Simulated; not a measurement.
CrCl tetrapyrazinoporphyrazine (C24H8ClCrN16). The state is a doublet with charge 0. Geometry r2SCAN-D4/def2-SVP.

Cartesian coordinates in Å:
```
C 5.420 -2.698 2.170
C 4.643 -3.883 2.175
N 3.364 -3.921 1.802
C 2.892 -2.733 1.418
C 3.665 -1.556 1.413
N 4.943 -1.513 1.792
C 2.798 -0.485 0.936
N 3.186 0.766 0.807
C 2.396 1.731 0.394
N 1.065 1.638 0.015
C 0.613 2.897 -0.349
N -0.586 3.234 -0.766
C -1.579 2.378 -0.889
N -1.562 1.022 -0.628
C -2.814 0.496 -0.882
N -3.202 -0.755 -0.750
C -2.414 -1.719 -0.330
N -1.078 -1.630 0.029
C -0.632 -2.885 0.414
N 0.570 -3.223 0.823
C 1.563 -2.368 0.944
N 1.549 -1.014 0.670
C -1.738 -3.829 0.298
N -1.771 -5.136 0.559
C -2.962 -5.689 0.330
C -4.081 -4.957 -0.137
N -4.045 -3.648 -0.390
C -2.850 -3.101 -0.166
C -3.690 1.572 -1.328
N -4.976 1.535 -1.677
C -5.458 2.724 -2.038
C -4.681 3.909 -2.043
N -3.397 3.943 -1.687
C -2.917 2.750 -1.332
C 1.708 3.849 -0.194
N 1.733 5.161 -0.427
C 2.919 5.717 -0.182
C 4.039 4.985 0.285
N 4.007 3.673 0.522
C 2.820 3.121 0.269
H 6.468 -2.736 2.491
H 5.096 -4.828 2.500
H -3.058 -6.765 0.519
H -5.035 -5.471 -0.306
H -6.511 2.765 -2.341
H -5.139 4.857 -2.350
H 3.011 6.796 -0.357
H 4.988 5.503 0.468
Cr 0.064 -0.043 -0.222
Cl 0.659 -0.441 -2.272
```

B3LYP takes the VWN-RPA correlation. Single mean-field runs in def2-SVP are fitted with def2-universal-jkfit. At HF/STO-3G, PBE-D4/def2-SVP, r2SCANh-D4/def2-SVP, B3LYP-D4/def2-SVP and others the charge 0 doublet is spin-contaminated (final ⟨S²⟩ up to 7.69, 0.75 for a pure state). At PBE0-D4/def2-SVP a quartet of charge 0 lies 1.04 eV below the doublet, each at its own geometry.

Q: Estimate the α-spin orbital energies around the gap (eV) with HF/STO-3G, PBE-D4/def2-SVP, r2SCANh-D4/def2-SVP, B3LYP-D4/def2-SVP, PBE0-D4/def2-SVP.

A: 
```tsv
orbital	HF/STO-3G	PBE-D4/def2-SVP	r2SCANh-D4/def2-SVP	B3LYP-D4/def2-SVP	PBE0-D4/def2-SVP
HOMO−9	-9.45	-6.98	-7.74	-7.80	-8.10
HOMO−8	-9.41	-6.97	-7.65	-7.76	-8.06
HOMO−7	-9.31	-6.93	-7.57	-7.66	-7.95
HOMO−6	-9.21	-6.02	-7.24	-7.52	-7.93
HOMO−5	-8.78	-6.00	-7.04	-7.35	-7.68
HOMO−4	-8.73	-5.91	-6.95	-7.26	-7.60
HOMO−3	-8.60	-5.91	-6.92	-7.24	-7.57
HOMO−2	-8.23	-5.87	-6.88	-7.21	-7.53
HOMO−1	-7.73	-5.86	-6.73	-6.95	-7.37
HOMO	-6.66	-5.63	-6.19	-6.19	-6.39
LUMO	2.90	-4.88	-4.44	-4.11	-4.07
LUMO+1	3.12	-4.12	-4.03	-3.70	-3.70
LUMO+2	5.63	-4.12	-3.61	-3.06	-2.91
LUMO+3	5.64	-3.89	-3.19	-2.79	-2.55
LUMO+4	6.18	-3.21	-2.91	-2.51	-2.43
LUMO+5	6.48	-2.89	-2.56	-2.15	-2.06
β HOMO	-6.78	-5.22	-6.21	-6.20	-6.40
β LUMO	3.00	-4.58	-4.33	-4.01	-3.98
```

Timing: 5 timed runs behind this (inputs of 50 atoms) took 13 to 31 s of wall time each (median 17 s), on one NVIDIA H100 GPU, with 2 threads of AMD EPYC 7R13. For example: PBE0-D4/def2-SVP single point, 14 s; B3LYP-D4/def2-SVP single point, 17 s; PBE-D4/def2-SVP single point, 29 s; r2SCANh-D4/def2-SVP single point, 31 s. Launch command: `dft run in.yaml --threads 2 --pin off --events-out ev --progress --plain --max-ram 22528MiB --backend cuda --devices 0, --max-vram 18GiB`. This isn't a like-for-like benchmark. The hosts and some GPUs were shared, and the program was a development build.
